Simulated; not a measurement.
Species: Ti XIX. Configuration: [He] 2s2 (the NIST ground configuration).

All-electron calculation, scalar-relativistic Kohn-Sham, PBE, spin-unpolarised, spherical densities, point nucleus. Program: a radial shooting solver on a logarithmic mesh with Libxc functionals.

Energy parts (eV):
total: -15646.930
kinetic: 15835.398
electron-nucleus: -32387.634
Hartree: 1382.812
exchange-correlation: -477.506

Orbitals (lengths in bohr, moments of r in powers of bohr; r(max) is where P^2 peaks):
orbital  occ.  eigenvalue (eV)  <1/r>      <r^4>   r(max)
1s          2        -5886.762  21.91  0.0001045  0.04544
2s          2        -1311.132  5.142    0.01613   0.2502

The highest occupied level is 2s at -1311.1 eV. For comparison, the ionisation energy in NIST's Atomic Spectra Database is 1346.3 eV (semi-empirical). In exact Kohn-Sham theory the highest level is minus the ionisation energy, but local and semilocal functionals leave it too shallow, through self-interaction and a potential that decays too fast; potentials with the right tail come closer. The density falls to 0.001 e/bohr^3 at r = 0.86 bohr. Summed over all electrons, <r^2> = 0.2101 bohr^2, which gives a Langevin (diamagnetic) susceptibility term of -0.166 x 10^-6 cm^3/mol.

Cost: the calculation behind this took 0.03 s of wall time on one thread (processor not recorded).
